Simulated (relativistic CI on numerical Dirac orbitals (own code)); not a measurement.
The 6d ions of charge 4+

These numbers are calculated, not measured: Dirac-Coulomb-Breit CI, separate exchange-only KLI orbitals for each configuration, a model potential for QED, valence Slater integrals scaled by 0.75 (own radial code, finite nucleus).

Each species is treated in one configuration, given outside its closed core, with all valence electrons in the open shell. Radial values are for the open shell of highest l, unscaled and averaged over j; ζ includes the Breit term. Labels give the leading LS character, summed over repeated terms.

```csv
Ion,Configuration,Its lowest level,LS weight (%),⟨r⟩ (bohr),⟨r²⟩ (bohr²),Next level,E (cm⁻¹),F² (cm⁻¹),F⁴ (cm⁻¹)
Db⁴⁺,6d,²D3/2,100,1.956,4.324,²D5/2,10973,,
Sg⁴⁺,6d²,³F2,84,1.889,4.034,³F3,11077,56740,38240
Bh⁴⁺,6d³,⁴F3/2,67,1.824,3.763,⁴F5/2,9891.3,58730,39620
Hs⁴⁺,6d⁴,³P0,51,1.764,3.518,⁵D1,10726,60730,41010
Mt⁴⁺,6d⁵,J = 5/2 (mixed),40,1.707,3.297,J = 5/2 (mixed),12689,62710,42390
Ds⁴⁺,6d⁶,J = 4 (mixed),50,1.655,3.098,J = 2 (mixed),5027.7,64670,43750
Rg⁴⁺,6d⁷,⁴F9/2,68,1.606,2.918,J = 3/2 (mixed),8664.2,66610,45090
Cn⁴⁺,6d⁸,³F4,90,1.561,2.755,J = 2 (mixed),6430.5,68530,46420
```

Timing: 8 timed runs behind this took 0.19 to 0.21 s of wall time each (median 0.2 s), on one thread (processor not recorded).
